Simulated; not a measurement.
`CSC=N` + `CN[Si](O)(F)Cl` → `CN[Si](F)(Cl)OC` + `N=CS`  (substitution at a C–S bond)

Calculated with an electronic-structure code (gas phase, PBE0-D4/def2-TZVP geometries, no zero-point term in ΔE). CCSD(T)/CBS is the MP2 limit (def2-TZVPP, def2-QZVPP) plus CCSD(T) − MP2 in def2-TZVPP, frozen cores. This one scheme is used for every species. Functionals use def2-TZVPP. B3LYP here is the variant with VWN-RPA as its local correlation; programs differ in this. One conformer a species, not always the lowest.

`CSC=N`:

```xyz
9

C    -0.040    1.442    0.191
S    -0.079    0.420   -1.281
C     0.011   -1.160   -0.567
N     0.082   -1.362    0.680
H    -0.089    2.477   -0.147
H     0.881    1.269    0.745
H    -0.891    1.213    0.831
H    -0.001   -1.940   -1.337
H     0.126   -2.358    0.883
```

`CN[Si](O)(F)Cl`:

```xyz
11

C     0.698   -1.379    0.030
N    -0.005   -0.343   -0.703
Si   -0.753    0.983    0.022
O     0.280    1.868    0.908
F    -1.391    1.817   -1.168
Cl   -2.260    0.535    1.317
H     1.112   -0.960    0.949
H     0.051   -2.216    0.312
H     1.534   -1.770   -0.556
H    -0.371   -0.646   -1.592
H     1.104    2.111    0.481
```

`CN[Si](F)(Cl)OC`:

Cartesian coordinates in Å:
```
C -1.568 1.161 -0.038
N -1.218 -0.236 -0.208
Si 0.188 -0.767 -0.974
F 0.134 -2.353 -0.914
Cl 0.363 -0.243 -2.934
O 1.522 -0.174 -0.279
C 1.817 -0.273 1.101
H -2.105 1.315 0.902
H -2.184 1.549 -0.857
H -0.659 1.764 0.004
H -2.005 -0.865 -0.192
H 2.507 0.532 1.357
H 0.914 -0.178 1.713
H 2.294 -1.231 1.320
```

`N=CS`:

```xyz
6

N    -0.903   -0.459   -0.372
C    -0.097    0.285    0.250
S     1.639    0.165    0.096
H    -1.866   -0.223   -0.139
H    -0.375    1.082    0.950
H     1.603   -0.851   -0.785
```

```csv
level,ΔE (kJ/mol)
r2SCAN-D4,62.9
B3LYP-D4,54.9
ωB97X-V,56.0
ωB97M-V,59.1
```

What does CCSD(T)/CBS give? (An estimate is asked.)

The calculation gave: +62.6 kJ/mol. The listed levels differ from it by 0.3, -7.7, -6.6, -3.5 kJ/mol.

Largest T1 diagnostic among the species: 0.014.

In def2-TZVPP, CCSD(T) changes the Hartree–Fock value by +10.2 kJ/mol (the triples alone add +2.1 kJ/mol) and MP2 changes it by +18.7 kJ/mol.

CCSD(T)/CBS has its own doubt, a few kJ/mol and more with outer-core shells, so smaller differences from it don't rank the levels.

Wall-clock times of runs on species here (6 to 14 atoms): PBE0-D4/def2-TZVPP single point (4 runs), 1.2 to 5.5 s each on 2 to 4 threads, plus one NVIDIA H100 GPU for one of the runs; wB97X-V/def2-TZVPP single point (4 runs), 3.3 to 8.5 s each on 2 to 4 threads, plus one NVIDIA H100 GPU for one of the runs; MP2/def2-QZVPP single point (3 runs), 7.5 to 23 s each on 2 to 4 threads, plus one NVIDIA H100 GPU for one of the runs; PBE0-D4/def2-TZVP vibrational analysis, 1.7 min on 2 threads. They ran on AMD EPYC 7R13 or Arm Neoverse V2. The hosts and some GPUs were shared with other jobs. The program was a development build.
